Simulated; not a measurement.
Species: C10H10 with the pieces (SMILES) c1ccccccccc1 (charge 0, multiplicity 1).

All values below come from PBE0-D3(BJ)/def2-SVP. No frequencies were computed at this level.

Input:
```yaml
crystal:
  periodic: [false, false, false]
  atoms:
    - { symbol: C, position_ang: [-0.382445, 1.185432, -0.843715] }
    - { symbol: C, position_ang: [-0.107694, 0.056404, -1.499051] }
    - { symbol: C, position_ang: [-1.031309, -1.062044, -1.588184] }
    - { symbol: C, position_ang: [-1.653929, -1.515159, -0.493828] }
    - { symbol: C, position_ang: [-1.54287, -0.926706, 0.839845] }
    - { symbol: C, position_ang: [-0.429758, -0.539408, 1.464293] }
    - { symbol: C, position_ang: [0.952983, -0.788767, 1.043275] }
    - { symbol: C, position_ang: [1.860595, 0.119755, 0.682911] }
    - { symbol: C, position_ang: [1.642645, 1.544374, 0.437379] }
    - { symbol: C, position_ang: [0.63997, 2.055244, -0.286683] }
    - { symbol: H, position_ang: [-1.406669, 1.416443, -0.575294] }
    - { symbol: H, position_ang: [0.895302, -0.119811, -1.869728] }
    - { symbol: H, position_ang: [-1.144571, -1.573473, -2.53515] }
    - { symbol: H, position_ang: [-2.347016, -2.344364, -0.578711] }
    - { symbol: H, position_ang: [-2.49501, -0.782567, 1.340535] }
    - { symbol: H, position_ang: [-0.521967, -0.021148, 2.41311] }
    - { symbol: H, position_ang: [1.251958, -1.83103, 1.08426] }
    - { symbol: H, position_ang: [2.883862, -0.205082, 0.523184] }
    - { symbol: H, position_ang: [2.402468, 2.205468, 0.838286] }
    - { symbol: H, position_ang: [0.533355, 3.12654, -0.396736] }
basis:
  gaussian: { orbitals: def2-svp }
hamiltonian:
  xc: pbe0
  dispersion: d3bj
relax:
  max_steps: 150
```

Output:

```
Functional definition: PBE0
2221 factors; integrals over basis functions are off by at most 3.6e-4 eV
mean field evaluation 1: about -10499.6882 eV, gradient 5.9e1 eV
mean field evaluation 2: about -10499.4357 eV, gradient 6.2e1 eV
mean field evaluation 4: about -10509.3201 eV, gradient 4.1e0 eV
mean field evaluation 8: about -10509.4257 eV, gradient 5.5e-2 eV
mean field evaluation 16: about -10509.4257 eV, gradient 3.5e-5 eV
mean field -10509.42567384 eV, -386.2142699689 hartree, gradient 4.1e-6 eV, S^2 0.000000; 0 other end points of the search recorded, 0 dependent functions left out
reference -10509.42570677 eV, -386.2142711790 hartree; 35, 35 occupied and 155, 155 virtual orbitals, 2221 factors
relax step   1: F+E_penalty+E_count = -10510.02928371 eV  Δ(F+E_penalty+E_count) = +0.000e0 eV  max|allowed force component| = 5.055e-1 eV/Å  Δτ_max = 0.0000 Å  (30 SCF iters, accepted)
these checks for a lower state are left out or cut short: starts, cluster_reference, orbital_swaps, neighbouring_geometries, increment
2221 factors; integrals over basis functions are off by at most 3.6e-4 eV
mean field -10509.52369166 eV, -386.2178720573 hartree, gradient 1.2e-5 eV, S^2 0.000000; 0 other end points of the search recorded, 0 dependent functions left out
reference -10509.52372470 eV, -386.2178732718 hartree; 35, 35 occupied and 155, 155 virtual orbitals, 2221 factors
relax step   2: F+E_penalty+E_count = -10510.11715242 eV  Δ(F+E_penalty+E_count) = -8.787e-2 eV  max|allowed force component| = 3.888e-1 eV/Å  Δτ_max = 0.0998 Å  (31 SCF iters, accepted)
these checks for a lower state are left out or cut short: starts, cluster_reference, orbital_swaps, neighbouring_geometries, increment
2221 factors; integrals over basis functions are off by at most 3.7e-4 eV
mean field evaluation 32: about -10509.5458 eV, gradient 1.1e-5 eV
mean field -10509.54575317 eV, -386.2186828030 hartree, gradient 1.1e-5 eV, S^2 0.000000; 0 other end points of the search recorded, 0 dependent functions left out
reference -10509.54578641 eV, -386.2186840246 hartree; 35, 35 occupied and 155, 155 virtual orbitals, 2221 factors
relax step   3: F+E_penalty+E_count = -10510.13925313 eV  Δ(F+E_penalty+E_count) = -2.210e-2 eV  max|allowed force component| = 1.470e-1 eV/Å  Δτ_max = 0.0259 Å  (32 SCF iters, accepted)
these checks for a lower state are left out or cut short: starts, cluster_reference, orbital_swaps, neighbouring_geometries, increment
2221 factors; integrals over basis functions are off by at most 3.7e-4 eV
mean field -10509.54750523 eV, -386.2187471901 hartree, gradient 6.3e-6 eV, S^2 0.000000; 0 other end points of the search recorded, 0 dependent functions left out
reference -10509.54753846 eV, -386.2187484113 hartree; 35, 35 occupied and 155, 155 virtual orbitals, 2221 factors
relax step   4: F+E_penalty+E_count = -10510.14129272 eV  Δ(F+E_penalty+E_count) = -2.040e-3 eV  max|allowed force component| = 7.903e-2 eV/Å  Δτ_max = 0.0082 Å  (26 SCF iters, accepted)
these checks for a lower state are left out or cut short: starts, cluster_reference, orbital_swaps, neighbouring_geometries, increment
2221 factors; integrals over basis functions are off by at most 3.6e-4 eV
mean field -10509.54845073 eV, -386.2187819367 hartree, gradient 2.4e-5 eV, S^2 0.000000; 0 other end points of the search recorded, 0 dependent functions left out
reference -10509.54848393 eV, -386.2187831567 hartree; 35, 35 occupied and 155, 155 virtual orbitals, 2221 factors
relax step   5: F+E_penalty+E_count = -10510.14239945 eV  Δ(F+E_penalty+E_count) = -1.107e-3 eV  max|allowed force component| = 2.124e-2 eV/Å  Δτ_max = 0.0070 Å  (25 SCF iters, accepted)
these checks for a lower state are left out or cut short: starts, cluster_reference, orbital_swaps, neighbouring_geometries, increment
2221 factors; integrals over basis functions are off by at most 3.6e-4 eV
mean field -10509.54853795 eV, -386.2187851420 hartree, gradient 8.2e-5 eV, S^2 0.000000; 0 other end points of the search recorded, 0 dependent functions left out
reference -10509.54857114 eV, -386.2187863614 hartree; 35, 35 occupied and 155, 155 virtual orbitals, 2221 factors
relax step   6: F+E_penalty+E_count = -10510.14250145 eV  Δ(F+E_penalty+E_count) = -1.020e-4 eV  max|allowed force component| = 8.412e-3 eV/Å  Δτ_max = 0.0021 Å  (23 SCF iters, accepted)
2221 factors; integrals over basis functions are off by at most 3.6e-4 eV
mean field evaluation 64: about -10509.5485 eV, gradient 1.2e-4 eV
mean field -10509.54853795 eV, -386.2187851420 hartree, gradient 8.2e-5 eV, S^2 0.000000; 1 other end points of the search recorded, 0 dependent functions left out
reference -10509.54857114 eV, -386.2187863614 hartree; 35, 35 occupied and 155, 155 virtual orbitals, 2221 factors
Total energy: -10510.14253463 eV, -386.2406141172 hartree
Atom 0 at    -0.390913     1.223744    -0.903847 Å, force    -0.000835     0.007440     0.002246 eV/Å
Atom 1 at    -0.124557     0.083240    -1.563563 Å, force     0.000410    -0.005916    -0.005112 eV/Å
Atom 2 at    -1.038860    -1.052388    -1.606137 Å, force     0.005396     0.005239     0.000608 eV/Å
Atom 3 at    -1.654128    -1.509395    -0.491150 Å, force    -0.004284     0.003012     0.006677 eV/Å
Atom 4 at    -1.544155    -0.938479     0.859977 Å, force    -0.002193    -0.004628    -0.005226 eV/Å
Atom 5 at    -0.424575    -0.567615     1.508819 Å, force     0.008102    -0.003710    -0.004801 eV/Å
Atom 6 at     0.967372    -0.808963     1.090265 Å, force    -0.008412     0.004722     0.003122 eV/Å
Atom 7 at     1.870469     0.110868     0.702540 Å, force     0.001179     0.007012     0.000233 eV/Å
Atom 8 at     1.642425     1.539125     0.434876 Å, force     0.005573    -0.006201    -0.000317 eV/Å
Atom 9 at     0.639557     2.064984    -0.305623 Å, force    -0.005806    -0.004502    -0.002153 eV/Å
Atom 10 at    -1.430280     1.437576    -0.622529 Å, force     0.001125    -0.000820    -0.000760 eV/Å
Atom 11 at     0.899349    -0.091301    -1.918955 Å, force    -0.001204     0.000835     0.000600 eV/Å
Atom 12 at    -1.171585    -1.609035    -2.541029 Å, force     0.000294     0.000261     0.000656 eV/Å
Atom 13 at    -2.345671    -2.354562    -0.601700 Å, force     0.001526     0.001199     0.001337 eV/Å
Atom 14 at    -2.499160    -0.778628     1.377146 Å, force     0.001434    -0.001109    -0.000511 eV/Å
Atom 15 at    -0.550167    -0.044691     2.465811 Å, force     0.001125     0.001378     0.001723 eV/Å
Atom 16 at     1.299234    -1.854903     1.120838 Å, force    -0.000783    -0.002363     0.000092 eV/Å
Atom 17 at     2.898977    -0.235452     0.537374 Å, force    -0.001263     0.000837     0.001093 eV/Å
Atom 18 at     2.394862     2.230124     0.836270 Å, force    -0.001235    -0.001967     0.000292 eV/Å
Atom 19 at     0.561708     3.155852    -0.379386 Å, force    -0.000147    -0.000719     0.000200 eV/Å
Dipole moment:     0.006964    -0.017667     0.033333 e Å
```

Cost: roughly 80 core-seconds.
